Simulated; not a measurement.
Results of a calculation; reference values are marked as such.
Kinetic energies: the exact non-interacting value of the Kohn-Sham orbitals and orbital-free approximations, as 100 (|E| - |E exact|)/|E exact|, negative where the magnitude is too small. Species: As3+ [Ar] 3d10 4s2; Bi65+ [Ar]; Xe18+ [Kr]. Code: a radial shooting solver on a logarithmic mesh with Libxc functionals. Model: non-relativistic Kohn-Sham, PBE, spin-polarised, spherical densities, point nucleus. Every spin shell is full or empty, so the densities are truly spherical. Functionals are evaluated on that one density, not self-consistently.

functional          As3+    Bi65+    Xe18+
exact (hartree)  2232.13  15402.8  7105.17
Thomas-Fermi       -6.10    -6.73    -5.29
von Weizsacker    -52.16   -53.18   -58.56
TF + vW/9          -0.78    -1.53    -0.68
TF + vW/5          +3.47    +2.63    +3.00
APBEK              +0.06    -0.73    +0.11
revAPBEK           +0.29    -0.51    +0.28
Thakkar            -0.51    -1.30    -0.59
Pearson            -1.17    -1.95    -0.93
PG1               +17.86   +16.81   +15.04
DePristo-Kress     -0.12    -0.87    -0.10

Cost: 3 timed runs behind this needed 0.12 to 0.18 s of wall time each, on one thread of AMD EPYC 7R43. The hosts were shared, so the times are rough.
